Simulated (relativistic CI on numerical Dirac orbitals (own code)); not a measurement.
**Slater and spin-orbit integrals, Fm³⁺**

Calculated at this level of theory: Dirac-Coulomb-Breit CI, orbitals from a KLI potential per configuration, a model potential for QED, valence Slater integrals scaled by 0.85, P86 correlation energy added to each configuration (own radial code, finite nucleus).

Slater integrals F^k, G^k are unscaled and averaged over j, outside the closed core [Xe] 4f14 5d10 6s2; ζ comes from projecting the Hamiltonian with its Breit term on Σ l·s of the shell.

- 5f11 6p6: F^2(5f,5f) = 93102, F^4(5f,5f) = 60797, F^6(5f,5f) = 44646, ζ(5f) = 4369.1 cm⁻¹; <r>(5f) = 1.066, <r^2>(5f) = 1.371 (bohr units).
- 5f10 6p6 6d: F^2(5f,5f) = 96040, F^4(5f,5f) = 62941, F^6(5f,5f) = 46304, ζ(5f) = 4603.7, F^2(5f,6d) = 34857, F^4(5f,6d) = 18133, G^1(5f,6d) = 17129, G^3(5f,6d) = 13557, G^5(5f,6d) = 10422, ζ(6d) = 2717 cm⁻¹; <r>(5f) = 1.038, <r^2>(5f) = 1.29, <r>(6d) = 2.231, <r^2>(6d) = 5.659 (bohr units).
- 5f10 6p6 7s: F^2(5f,5f) = 96473, F^4(5f,5f) = 63263, F^6(5f,5f) = 46554, ζ(5f) = 4598.4, G^3(5f,7s) = 4986.6 cm⁻¹; <r>(5f) = 1.034, <r^2>(5f) = 1.279, <r>(7s) = 2.906, <r^2>(7s) = 9.369 (bohr units).

In this model ζ of a weakly bound d, f or g electron outside closed shells comes out too small, for d by up to a factor of two or three and at times with the wrong sign; that of an outer p electron is too small as well.

Correlation outside the listed configurations is missing or only estimated: errors of thousands of cm⁻¹ between configurations and terms are usual at this charge. Rates and lifetimes follow the computed energies and can be off by large factors. The fine structure of a lone outer electron comes out too small, for d and f at times inverted, and misplaced configurations move strength between like terms.

Averages of the first 8 configurations, taken without configuration mixing, which lowers the lowest level and can move excited configurations by several eV; other configurations of the list can lie among them:

```
Configuration  Parity  States  Average energy above the lowest level (eV)
     5f11 6p6     odd     364                                         4.7
  5f10 6p6 6d    even   10010                                        15.6
  5f10 6p6 7s    even    2002                                        16.2
  5f10 6p6 7p     odd    6006                                        23.4
     5f13 6p4     odd     210                                        51.1
     5f12 6p5     odd     546                                        27.4
  5f10 6p6 8s    even    2002                                        30.2
  5f9 6p6 7s2     odd    2002                                        33.5
```

Timing: the run behind this took 1.7 s on one thread (processor not recorded).
